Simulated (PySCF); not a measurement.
What does the PBE0-D3(BJ)/def2-SVP structure of `C(=C[Si@@H](F)C#C)=S` look like in three dimensions?

```
atom  x, y, z in Å
C1     1.4535    1.7316    0.8396
C2     1.1540    0.6765    0.3137
Si3    0.6547   -0.9032   -0.4487
F4     1.3780   -1.0352   -1.8986
C5    -1.1819   -0.9200   -0.6547
C6    -1.8868    0.1757   -0.4863
S7    -2.6671    1.5002   -0.2606
H8     1.7222    2.6641    1.3046
H9     1.1134   -2.0677    0.3475
H10   -1.6953   -1.8491   -0.9316
```

Orientation and origin are arbitrary. Atoms count from 1 in this order. The 2 C–C bonds span 1.216 Å (C1≡C2, drawn triple) to 1.314 Å (C5=C6, drawn double), a spread of 0.098 Å. Si3 (fluorine-bound silicon) is tetrahedral (angles from 106.1° to 111.8°). The 2 C–Si bonds span 1.824 Å (C2–Si3, drawn single) to 1.848 Å (Si3–C5, drawn single), a spread of 0.024 Å.

Bonds between heavy atoms (Å): C1≡C2 1.216, C2–Si3 1.824, Si3–F4 1.626, Si3–C5 1.848, C5=C6 1.314, C6=S7 1.554.

Theory: PBE0-D3(BJ)/def2-SVP geometry optimisation, gas phase (PySCF).

Point group: C1 (no symmetry element, even within 0.4 Å). No frequency check. One conformer, not necessarily the lowest (C2–Si3–C5–C6 11°).

The PBE0-D3(BJ)/def2-SVP geometry optimisation behind this (10 atoms in its input) needed 89 s of wall time on one thread of Arm Neoverse V1, with a peak memory of 0.51 GiB. The host was shared, so the time is rough.
